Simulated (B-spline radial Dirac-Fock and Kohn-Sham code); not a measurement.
**Radiative decay of the K hole in Lv**

System: neutral livermorium, configuration [Rn] 5f14 6d10 7s2 7p4 (predicted ground configuration).

Calculated with a radial finite-basis atomic code, using independent-particle rates on relativistic LDA orbitals of the hole state (multipoles up to L = 3, Coulomb Auger matrix elements, transition energies from Dirac-Fock).

```csv
line,multipole,energy (eV),width (meV),share (%)
K-L1,M1,166477.0,1730,0.775
Kα2 (K-L2),E1,167554.7,71300,32.0
Kα1 (K-L3),E1,180687.5,97900,44.0
K-M1,M1,198307.3,555,0.249
Kβ3 (K-M2),E1,198842.7,11100,4.98
Kβ1 (K-M3),E1,202059.1,24500,11.0
Kβ5'' (K-M4),E2,202895.6,660,0.296
Kβ5' (K-M5),E2,203414.5,625,0.281
K-N1,M1,206717.6,174,0.0781
Kβ2'' (K-N2),E1,206984.0,2860,1.28
Kβ2' (K-N3),E1,207917.4,7110,3.19
K-N4,E2,208331.2,227,0.102
K-N5,E2,208476.0,219,0.0981
K-O1,M1,209273.3,54.8,0.0246
K-O2,E1,209396.5,828,0.372
K-O3,E1,209667.4,2090,0.938
K-O4,E2,209848.7,64.0,0.0287
K-O5,E2,209886.7,61.2,0.0275
K-P2,E1,210088.1,201,0.0904
K-P3,E1,–,462,0.207
K-Q3,E1,210239.8,34.2,0.0154
```

The listed lines hold 100.0 % of the radiative rate. A dash stands for an energy that rests on an unreliable hole state. The radiative width is 223 eV in the length form and 228 eV in the velocity form; the two differ because the transition energies are not eigenvalue differences of the potential that gave the orbitals. Kα2/Kα1 is 0.728 and Kβ/Kα is 0.307.
